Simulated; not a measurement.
PBE exchange is replaced step by step with exact exchange (0 % is PBE, 25 % PBE0; no dispersion term), basis def2-SVP. System: Ni(tmeda)(SMe)2 (C₈H₂₂N₂NiS₂). Total charge 0; singlet. Geometry: PBE-D4/def2-SVP, each spin state at its own.

Geometry of the singlet:

```xyz
35

Ni   -0.237    0.443   -0.157
N     1.683   -0.252   -0.038
C     2.140   -0.562   -1.407
C     2.590    0.746    0.563
C     1.616   -1.463    0.811
C     0.358   -2.246    0.490
N    -0.825   -1.363    0.602
C    -1.227   -1.157    2.008
C    -1.961   -1.930   -0.152
H     3.176   -0.976   -1.399
H     2.118    0.376   -1.995
H     1.463   -1.294   -1.887
H     3.629    0.346    0.634
H     2.230    1.010    1.576
H     2.558    1.654   -0.073
H     1.601   -1.131    1.868
H     2.525   -2.098    0.686
H     0.264   -3.139    1.151
H     0.398   -2.623   -0.552
H    -1.529   -2.120    2.483
H    -2.081   -0.452    2.018
H    -0.397   -0.713    2.589
H    -2.259   -2.921    0.266
H    -2.798   -1.206   -0.089
H    -1.675   -2.052   -1.214
S    -2.255    1.272    0.036
C    -2.897    1.493   -1.662
H    -2.181    2.105   -2.246
H    -3.871    2.019   -1.595
H    -3.057    0.523   -2.179
S     0.390    2.226   -1.264
C     0.164    3.646   -0.135
H    -0.880    3.655    0.237
H     0.366    4.575   -0.706
H     0.860    3.609    0.731
```

The restricted singlet is unstable towards broken spin symmetry in Hartree–Fock (as tested in another run); at PBE with 5 % exact exchange/def2-SVP, PBE with 10 % exact exchange/def2-SVP, PBE with 15 % exact exchange/def2-SVP, PBE with 35 % exact exchange/def2-SVP and others this wasn't settled.

```csv
exact exchange (%),HOMO (eV),LUMO (eV),gap (eV),triplet − singlet (kJ/mol)
5,-3.59,-1.50,2.09,58.1
10,-3.90,-1.26,2.64,52.9
35,-5.14,0.08,5.23,-0.7
50,-5.78,1.01,6.79,-48.4
```

Estimate the row for 15 %.


```tsv
exact exchange (%)	HOMO (eV)	LUMO (eV)	gap (eV)	triplet − singlet (kJ/mol)
15	-4.19	-1.01	3.18	46.4
```

Cost: 10 timed runs behind this (inputs of 35 atoms) took 3.5 to 12 s of wall time each (median 8.3 s), on one NVIDIA H100 GPU, with 2 threads of AMD EPYC 7R13. Launch command: `dft run in.yaml --threads 2 --pin off --events-out ev --progress --plain --max-ram 32768MiB --backend cuda --devices 0, --max-vram 18GiB`. The hosts and some GPUs were shared with other jobs. The program was a development build.
